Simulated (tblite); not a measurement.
Compound: C5H7BO3S.
Atom-mapped SMILES: `[OH:1][CH2:2][c:3]1[cH:4][c:5]([B:6]([OH:7])[OH:8])[cH:9][s:10]1` (hydrogens: H11 on O1; H12, H13 on C2; H14 on C4; H15 on O7; H16 on O8; H17 on C9)

Computed with GFN2-xTB (tblite), gas phase: L-BFGS steps from a force-field or distance-geometry start until the largest atomic force falls under 0.01 eV/Å.

The end geometry, which sets the zero of energy:
```
atom  x, y, z in Å
O1      3.0026    1.1418   -0.7910
C2      2.6557    0.0778    0.0759
C3      1.2232   -0.2756   -0.1523
C4      0.1229    0.2917    0.4074
C5     -1.1113   -0.2580   -0.0436
B6     -2.5448    0.2133    0.4418
O7     -3.6326   -0.5860    0.3557
O8     -2.7514    1.4396    0.9697
C9     -0.8832   -1.2443   -0.9599
S10     0.7817   -1.5031   -1.2882
H11     3.9386    1.3404   -0.6853
H12     3.2873   -0.7998   -0.1207
H13     2.7907    0.3821    1.1252
H14     0.1902    1.0719    1.1460
H15    -3.4837   -1.4572   -0.0062
H16    -1.9862    2.0109    1.0060
H17    -1.6066   -1.8336   -1.4905
```

Problem. These geometries come from the run, each turned onto the end geometry. Order them by energy, lowest first.
A.
```
atom  x, y, z in Å
O1      3.0205    1.1398   -0.8004
C2      2.6590    0.0805    0.0672
C3      1.2214   -0.2597   -0.1512
C4      0.1202    0.2983    0.4164
C5     -1.1119   -0.2612   -0.0309
B6     -2.5500    0.2073    0.4388
O7     -3.6392   -0.5884    0.3418
O8     -2.7568    1.4360    0.9615
C9     -0.8831   -1.2400   -0.9542
S10     0.7806   -1.4907   -1.2855
H11     3.9541    1.3362   -0.6713
H12     3.2734   -0.8104   -0.1300
H13     2.8076    0.3814    1.1150
H14     0.1847    1.0806    1.1540
H15    -3.4955   -1.4701    0.0026
H16    -1.9849    1.9997    1.0006
H17    -1.6073   -1.8276   -1.4844
```
B.
```
atom  x, y, z in Å
O1      3.0467    1.1284   -0.8036
C2      2.6721    0.0758    0.0642
C3      1.2304   -0.2577   -0.1493
C4      0.1233    0.2959    0.4154
C5     -1.1127   -0.2599   -0.0340
B6     -2.5641    0.2030    0.4352
O7     -3.6570   -0.5886    0.3706
O8     -2.7848    1.4418    0.9245
C9     -0.8731   -1.2429   -0.9505
S10     0.7943   -1.4945   -1.2751
H11     3.9755    1.3467   -0.6667
H12     3.2906   -0.8055   -0.1431
H13     2.8321    0.3822    1.1050
H14     0.1800    1.0774    1.1531
H15    -3.5497   -1.4637    0.0127
H16    -2.0130    1.9894    1.0283
H17    -1.5976   -1.8160   -1.4969
```
C.
```
atom  x, y, z in Å
O1      3.0677    1.1337   -0.8238
C2      2.7226    0.0808    0.0598
C3      1.2917   -0.3157   -0.1626
C4      0.1993    0.2520    0.3733
C5     -1.0390   -0.3120   -0.0814
B6     -2.4550    0.1737    0.4028
O7     -3.6196   -0.4573   -0.1168
O8     -2.5468    1.2302    1.3587
C9     -0.8384   -1.3024   -1.0115
S10     0.8282   -1.5328   -1.2971
H11     3.9751    1.3660   -0.6291
H12     3.3892   -0.7779   -0.1113
H13     2.8267    0.4255    1.1096
H14     0.2320    1.0505    1.1013
H15    -3.8323   -1.1884    0.4561
H16    -2.5993    2.0560    0.8834
H17    -1.6088   -1.8700   -1.5213
```
D.
```
atom  x, y, z in Å
O1      3.0875    1.1036   -0.8127
C2      2.7145    0.0516    0.0819
C3      1.2634   -0.2982   -0.1478
C4      0.1528    0.2601    0.3899
C5     -1.0858   -0.2805   -0.0844
B6     -2.5169    0.1885    0.4253
O7     -3.6935   -0.4543    0.1751
O8     -2.8031    1.3221    1.1343
C9     -0.8375   -1.2603   -0.9964
S10     0.8123   -1.5003   -1.3134
H11     3.9979    1.3802   -0.6608
H12     3.4028   -0.7762   -0.1315
H13     2.9065    0.4001    1.1093
H14     0.2702    1.0351    1.0911
H15    -3.8451   -1.3892    0.2515
H16    -2.3497    2.1343    1.0216
H17    -1.4833   -1.9047   -1.5431
```
E.
```
atom  x, y, z in Å
O1      3.0489    1.1399   -0.8055
C2      2.6815    0.0745    0.0567
C3      1.2339   -0.2568   -0.1478
C4      0.1200    0.2901    0.4129
C5     -1.1178   -0.2671   -0.0332
B6     -2.5789    0.2054    0.4317
O7     -3.6788   -0.5809    0.3764
O8     -2.8008    1.4413    0.9274
C9     -0.8640   -1.2399   -0.9562
S10     0.8024   -1.4984   -1.2734
H11     3.9798    1.3429   -0.6601
H12     3.3078   -0.8146   -0.1383
H13     2.8434    0.3852    1.0961
H14     0.1790    1.0731    1.1469
H15    -3.5505   -1.4545    0.0213
H16    -2.0201    1.9791    1.0275
H17    -1.5927   -1.8074   -1.4923
```

Solution. A (0.002 eV), B (0.016 eV), E (0.033 eV), D (0.462 eV), C (0.908 eV).

In the order of the answer:

```csv
step,E above end (eV),largest force (eV/Å),rms force component (eV/Å),rms distance from end (Å),rms bond change (Å),bond most changed (Å)
33,0.002,0.06,0.022,0.015,0.001,C9–S10 -0.002
27,0.016,0.20,0.067,0.034,0.003,C5–B6 +0.009
25,0.033,0.25,0.088,0.041,0.006,C5–B6 +0.019
16,0.462,1.00,0.368,0.178,0.012,C4–H14 -0.025
1,0.908,1.66,0.414,0.283,0.026,B6–O8 +0.077
```

What follows is the cost of the whole relaxation. Time: 0.7 s. Hardware: an Arm Neoverse N1 with one thread, shared host.
